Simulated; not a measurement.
`COCCOC=O` → `COCOC=O` + `[CH2]` (triplet)  (formal loss of a carbene)

Gas-phase electronic energies from the program, PBE0-D4/def2-TZVP geometries. CBS: MP2 limit from def2 TZ/QZ plus the TZ coupled-cluster correction, frozen cores. This one scheme is used for every species. Triplets are unrestricted, without spin–orbit coupling. Each species was taken in one conformer, which may not be the lowest.

```tsv
species	MP2/CBS(def2) energy (Eh)
`COCCOC=O`	-382.42506
`COCOC=O`	-343.18734
`[CH2]` (triplet)	-39.07245
```

Task: Work out ΔE.

Result: ΔE = (-343.18734) + (-39.07245) − (-382.42506) = 0.16527 Eh = +103.7 kcal/mol. CCSD(T)/CBS gives +100.9 kcal/mol.

Largest T1 diagnostic among the species: 0.014.

In def2-TZVPP, CCSD(T) changes the Hartree–Fock value by +34.0 kcal/mol (the triples alone add +2.9 kcal/mol) and MP2 changes it by +36.8 kcal/mol. The D4 term adds +3.4 kcal/mol with B3LYP and +1.9 kcal/mol with PBE0; it sums over pairs of atoms, weighted by their polarisabilities, and B3LYP, whose exchange is more repulsive, gets the larger term.

B3LYP here is the variant with VWN-RPA as its local correlation; programs differ in this.

Wall-clock times of runs on species here: PBE0-D4/def2-TZVP vibrational analysis (2 runs), 1.9 s to 3.2 min each. They ran on 2 to 4 threads of AMD EPYC 7R13 (where recorded). Some shared hosts; development build.
